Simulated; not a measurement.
System: ZnH, net charge 0, doublet state. SMILES of the parent species: [ZnH]
Coordinates optimised at B3LYP-D3(BJ)/def2-TZVP:
```
Zn
H 1 1.6327
```
Charge 0, spin multiplicity 2.

Unscaled harmonic wavenumbers (cm⁻¹) in rising order, each level at its own minimum reached from this structure; the order of modes can differ between levels, and a negative number is imaginary. B3LYP-D3(BJ)/def2-TZVP: 1473.

HF/3-21G: 1549. Zero-point energy 2.2 against 2.1 kcal/mol; where all levels lie over 400 cm⁻¹, the wavenumbers are on average 1.051 times those of B3LYP-D3(BJ)/def2-TZVP.

HF/6-31G* with LANL2DZ past Ar: 1520. Zero-point energy 2.2 against 2.1 kcal/mol; where all levels lie over 400 cm⁻¹, the wavenumbers are on average 1.032 times those of B3LYP-D3(BJ)/def2-TZVP.

B3LYP/6-31G* with LANL2DZ past Ar: 1308. Zero-point energy 1.9 against 2.1 kcal/mol; where all levels lie over 400 cm⁻¹, the wavenumbers are on average 0.887 times those of B3LYP-D3(BJ)/def2-TZVP.
